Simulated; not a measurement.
Reaction (cleavage of the B–Al bond): `[BH2][AlH][CH3]` + `CNC` → `BN(C)C` + `[CH3][AlH2]`

Calculated with an electronic-structure code (gas phase, PBE0-D4/def2-TZVP geometries, no zero-point term in ΔE). CBS: MP2 limit from def2 TZ/QZ plus the TZ coupled-cluster correction, frozen cores. This one scheme is used for every species.

| species | CCSD(T)/CBS(def2) energy (Eh) |
| --- | --- |
| `[BH2][AlH][CH3]` | -308.41798 |
| `CNC` | -135.00321 |
| `BN(C)C` | -160.43703 |
| `[CH3][AlH2]` | -283.05813 |

Task: Work out ΔE.

Result: ΔE = (-160.43703) + (-283.05813) − (-308.41798) − (-135.00321) = -0.07397 Eh = -194.2 kJ/mol.

Largest T1 diagnostic among the species: 0.012.

In def2-TZVPP, CCSD(T) changes the Hartree–Fock value by −13.0 kJ/mol (the triples alone add −3.7 kJ/mol) and MP2 changes it by −22.5 kJ/mol. At CCSD(T), def2-SVP lies −16.2 kJ/mol from the extrapolated value and def2-TZVPP −1.1 kJ/mol.

Wall times of runs on species here: PBE0-D4/def2-TZVP vibrational analysis (4 runs), 36 s to 5 min each. They ran on 2 threads of Arm Neoverse V1 (where recorded). Some shared hosts; development build.
